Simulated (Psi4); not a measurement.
HCl₃OTi (SMILES [OH][Ti]([Cl])([Cl])[Cl]), singlet, geometry from GFN2-xTB (such geometries of metal compounds can be far from the true shape).

Here is a job for Psi4.
```
memory 2 GB

molecule mol {
0 1
Ti   -0.318983    0.164223    0.016657
Cl    1.286542    1.400771   -0.628028
Cl    0.369420   -0.633381    1.863900
Cl   -0.240474   -1.496128   -1.309787
O    -1.799289    0.926331    0.093956
H    -2.651354    1.365001    0.138450
}

set {
  basis cc-pvdz
  reference rhf
}

energy('scf')
print_variables()
```

Problem. What number of basis functions does HF/cc-pVDZ in Psi4 give?

Solution. 116

Problem. What dipole moment does HF/cc-pVDZ give?

Solution. 3.83 D

Problem. What is the computed total energy (HF/cc-pVDZ)?

Solution. -2302.611570 Ha

Problem. Give the nuclear repulsion energy at the level HF/cc-pVDZ.

Solution. 555.1847 Eh
